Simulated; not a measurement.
## One elementary step

Start structure (CH₁₀FNSi, closed shell), relaxed at PBE0-D4/def2-TZVP:

Si1  (-0.633, -0.462, -1.378)
H2  (-0.252, -1.638, -0.545)
H3  (-1.446, -0.965, -2.520)
H4  (-1.535, 0.388, -0.544)
C5  (0.861, 0.493, -1.945)
H6  (-0.823, 0.360, 3.216)
N7  (-0.503, -0.171, 2.416)
H8  (0.834, 0.434, 1.748)
F9  (1.613, 0.794, 1.297)
H10  (0.565, 1.361, -2.538)
H11  (1.509, -0.136, -2.560)
H12  (1.424, 0.831, -1.073)
H13  (-1.237, -0.156, 1.716)
H14  (-0.377, -1.132, 2.709)
(Å)

The step: CH₆Si ([CH3][SiH3]) + NH₃ + HF → CH₇NSi ([CH3][SiH2][NH2]) + HF + H₂; bonds formed: Si1–N7, H2–H8, H6–F9; bonds broken: Si1–H2, H6–N7, H8–F9. Program: an electronic-structure code. Basis: def2-TZVPP and def2-QZVPP. Cores are frozen in the correlated methods. Extrapolation: Hartree–Fock as exp(−7.88 √X), correlation as X^−2.97. Energies below are by CCSD(T) at an estimated basis limit (MP2 extrapolated from triple and quadruple zeta, plus CCSD(T) − MP2 in triple zeta).

Task: What are the electronic barrier and the energy of the step, from the start structure to the end structure? (An estimate is asked for; the value comes from the calculation.)

Result: Computed: Barrier 152.6 kJ/mol; step energy -11.6 kJ/mol (downhill); reverse barrier, their difference, 164.3 kJ/mol. Barrier and step energy count from the start structure, the reverse barrier from the end structure.

The saddle point: One imaginary mode of 679i cm⁻¹.
```tsv
pair	start (Å)	saddle (Å)	end (Å)
Si1–N7	3.81	1.90	1.76
H2–H8	3.28	0.98	0.75
H6–F9	3.13	1.49	0.96
Si1–H2	1.49	1.88	4.04
H6–N7	1.01	1.07	1.65
H8–F9	0.97	1.18	2.48
```

Zero-point energy (harmonic, PBE0-D4): ZPE is 290.5 kJ/mol at the start and 288.8 kJ/mol at the saddle, so the barrier goes from 152.6 to 151.0 kJ/mol.

The T1 diagnostic stays at or below 0.012.

Labels in which every atom is bracketed show which atoms are joined, not bond orders.

For scale, one of the runs: CCSD(T)/def2-TZVPP, 275 basis functions, launched by `dft run in.yaml --threads 8 --pin off --events-out ev --progress --plain --max-ram 19148MiB`. Time: 120 s of wall clock on 8 CPU threads of an Arm Neoverse V2; the host was shared. Peak host memory: 7.7 GiB.
